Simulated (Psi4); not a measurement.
Br₃Hf, charge +1, singlet, at a GFN2-xTB geometry of the parent state (such geometries of metal compounds can be far from the true shape) (the multiplicity is a formal guess) (core potentials on Hf).

Here is a job for Psi4.
```
memory 2 GB

molecule {
1 1
Hf   -0.01125873    0.01088523    0.02408226
Br   -1.91584770   -1.50559707   -0.23864416
Br   -0.04527289    2.21354387   -1.04518892
Br    1.98428140   -0.73033928    1.23429245
}

set {
  basis def2-svp
}

energy('svwn')
print_variables()
```

Problem. What is the computed number of basis functions (Psi4 1.11 with SVWN/def2-SVP)?

Solution. 128

Problem. What nuclear repulsion energy does SVWN/def2-SVP give?

Solution. 730.9023 Eh

Problem. Give the total energy at the level SVWN/def2-SVP.

Solution. -7761.1219 Eh

Problem. Roughly what does it cost on one core?

Solution. very roughly 11 core-seconds.
